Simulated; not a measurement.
Exchange energies: the exact (Fock) value of the Kohn-Sham orbitals and density-functional approximations, in hartree. Species: Sr28+ [Ne]; Ac3+ [Rn]; Ne8+ [He]; Rn [Rn]. All-electron calculation, non-relativistic Kohn-Sham, r2SCAN, spin-polarised, spherical densities, point nucleus; meta-GGA in the generalised Kohn-Sham scheme. Program: a radial shooting solver on a logarithmic mesh with Libxc functionals. Every spin shell is full or empty, so the densities are truly spherical. Functionals are evaluated on that one density, not self-consistently.

| functional | Sr28+ | Ac3+ | Ne8+ | Rn |
|---|---|---|---|---|
| exact | -61.2335 | -407.967 | -6.02355 | -387.410 |
| LDA | -56.218 | -392.92 | -5.1707 | -372.95 |
| B88 | -61.012 | -408.00 | -5.9796 | -387.46 |
| PBEsol | -58.904 | -400.71 | -5.6490 | -380.45 |
| RPBE | -60.978 | -406.81 | -6.0084 | -386.33 |
| OPTX | -61.224 | -415.93 | -5.9932 | -394.84 |
| G96 | -61.173 | -409.67 | -6.0061 | -389.03 |
| EV93 | -61.667 | -405.54 | -6.2579 | -385.14 |
| APBE | -61.263 | -408.66 | -6.0000 | -388.11 |
| TPSS | -61.138 | -405.92 | -6.0278 | -385.52 |
| MS2 | -61.053 | -405.05 | -6.0299 | -384.66 |
| Tao-Mo | -60.829 | -404.38 | -6.0300 | -384.02 |
| TASK | -59.906 | -400.69 | -6.0283 | -380.44 |

Timing: 4 timed runs behind this needed 0.1 to 0.39 s of wall time each, on one thread (processor not recorded).
